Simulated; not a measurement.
Cs V, 51 electrons, occupied as [Kr] 4d10 5s2 5p1 4f2 (not the ground configuration).

Method: Dirac Kohn-Sham, LDA (Slater exchange, Perdew-Wang correlation), spin-unpolarised, spherical densities, point nucleus; open shells fill j = l - 1/2 first; computed with a radial shooting solver on a logarithmic mesh with Libxc functionals.

Energy parts (eV):
total: -211669.79
kinetic: 225371.82
electron-nucleus: -512984.63
Hartree: 80987.79
exchange-correlation: -5044.76

Orbitals (lengths in bohr, moments of r in powers of bohr; r(max) is where P^2 peaks):
| orbital | occ. | eigenvalue (eV) | r(max) | <r> | <r^2> | small-component weight |
|---|---|---|---|---|---|---|
| 1s1/2 | 2 | -35774.31 | 0.01680 | 0.02613 | 0.0009264 | 4.11e-02 |
| 2s1/2 | 2 | -5643.365 | 0.09511 | 0.1118 | 0.01479 | 8.85e-03 |
| 2p1/2 | 2 | -5314.193 | 0.07270 | 0.09405 | 0.01089 | 8.89e-03 |
| 2p3/2 | 4 | -4962.280 | 0.07768 | 0.09994 | 0.01217 | 8.41e-03 |
| 3s1/2 | 2 | -1201.856 | 0.2730 | 0.2990 | 0.1023 | 2.66e-03 |
| 3p1/2 | 2 | -1064.076 | 0.2593 | 0.2889 | 0.09698 | 2.60e-03 |
| 3p3/2 | 4 | -996.6090 | 0.2703 | 0.3007 | 0.1049 | 2.47e-03 |
| 3d3/2 | 4 | -753.6538 | 0.2183 | 0.2713 | 0.08709 | 2.35e-03 |
| 3d5/2 | 6 | -739.3017 | 0.2214 | 0.2751 | 0.08934 | 2.31e-03 |
| 4s1/2 | 2 | -256.3378 | 0.6430 | 0.6962 | 0.5478 | 7.89e-04 |
| 4p1/2 | 2 | -206.9410 | 0.6567 | 0.7224 | 0.5948 | 7.25e-04 |
| 4p3/2 | 4 | -193.1559 | 0.6815 | 0.7507 | 0.6421 | 6.81e-04 |
| 4d3/2 | 4 | -112.8168 | 0.7178 | 0.8353 | 0.8129 | 5.37e-04 |
| 4d5/2 | 6 | -110.5466 | 0.7263 | 0.8459 | 0.8336 | 5.25e-04 |
| 4f5/2 | 2 | -27.6822 | 0.9739 | 1.543 | 3.056 | 1.86e-04 |
| 4f7/2 | 0 | -27.5546 | 0.9841 | 1.554 | 3.099 | 1.84e-04 |
| 5s1/2 | 2 | -64.0762 | 1.520 | 1.665 | 3.100 | 1.72e-04 |
| 5p1/2 | 1 | -50.9086 | 1.668 | 1.847 | 3.828 | 1.41e-04 |
| 5p3/2 | 0 | -48.8258 | 1.730 | 1.912 | 4.098 | 1.33e-04 |

The highest occupied level is 4f5/2 at -27.682 eV. The configuration is held as typed, so some empty levels lie below it. Summed over all electrons, <r^2> = 31.05 bohr^2, which gives a Langevin (diamagnetic) susceptibility term of -24.6 x 10^-6 cm^3/mol.

Run time: the calculation behind this took 0.17 s (wall time) on one thread of Intel Xeon Platinum 8488C. The host was shared, so the time is rough.
